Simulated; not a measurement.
The numbers below are computed, except where a source is named.
Fl, configuration [Rn] 5f14 6d9.5 7s2 7p2.5 (fractional occupations, a model configuration).

Code: a radial shooting solver on a logarithmic mesh with Libxc functionals. Model: Dirac Kohn-Sham, LDA (Slater exchange, Perdew-Wang correlation), spin-unpolarised, spherical densities, finite nucleus; open shells are shared between the two j in proportion to 2j + 1; Fermi nuclear charge, rms radius 6.1 fm (estimated from 0.836 A^(1/3) + 0.57 fm).

Energy parts (hartree):
| part | energy |
|---|---|
| total | -49721.7016 |
| kinetic | 72441.2791 |
| electron-nucleus | -139061.8106 |
| Hartree | 17603.9406 |
| exchange-correlation | -705.1107 |

Orbitals (lengths in bohr, moments of r in powers of bohr; <r^-3> diverges for s and p1/2):
orbital,occ.,eigenvalue (hartree),<r^4>,<r^-3>
1s1/2,2,-7378.496,5.579e-08,-
2s1/2,2,-1512.539,6.588e-06,-
2p1/2,2,-1477.996,3.364e-06,-
2p3/2,4,-1037.016,0.00001082,79410
3s1/2,2,-406.9996,0.0002389,-
3p1/2,2,-389.1865,0.0001903,-
3p3/2,4,-282.2578,0.0004405,21770
3d3/2,4,-253.3824,0.0002637,3953
3d5/2,6,-235.5320,0.0003247,2585
4s1/2,2,-117.3150,0.004480,-
4p1/2,2,-108.3971,0.004269,-
4p3/2,4,-77.75002,0.008760,6433
4d3/2,4,-63.65989,0.008230,1148
4d5/2,6,-58.81014,0.009745,722.0
4f5/2,6,-40.32954,0.007848,197.7
4f7/2,8,-38.89384,0.008487,178.3
5s1/2,2,-31.06949,0.06388,-
5p1/2,2,-27.00862,0.06887,-
5p3/2,4,-18.08186,0.1401,1866
5d3/2,4,-12.11649,0.1820,302.7
5d5/2,6,-10.86990,0.2174,186.1
5f5/2,6,-3.79199,0.4345,38.67
5f7/2,8,-3.52041,0.4790,34.25
6s1/2,2,-5.99214,1.063,-
6p1/2,2,-4.48292,1.378,-
6p3/2,4,-2.53622,3.317,381.7
6d3/2,3.8,-0.78537,10.05,41.46
6d5/2,5.7,-0.62170,13.83,23.70
7s1/2,2,-0.60664,41.02,-
7p1/2,0.833333,-0.28132,103.8,-
7p3/2,1.66667,-0.11532,472.4,25.79

The highest occupied level is 7p3/2 at -3.138 eV. Summed over all electrons, <r^2> = 95.96 bohr^2, which gives a Langevin (diamagnetic) susceptibility term of -76 x 10^-6 cm^3/mol. The density falls to 0.001 e/bohr^3 at r = 4.89 bohr.

The calculation behind this needed 0.21 s of wall time on one thread (processor not recorded).
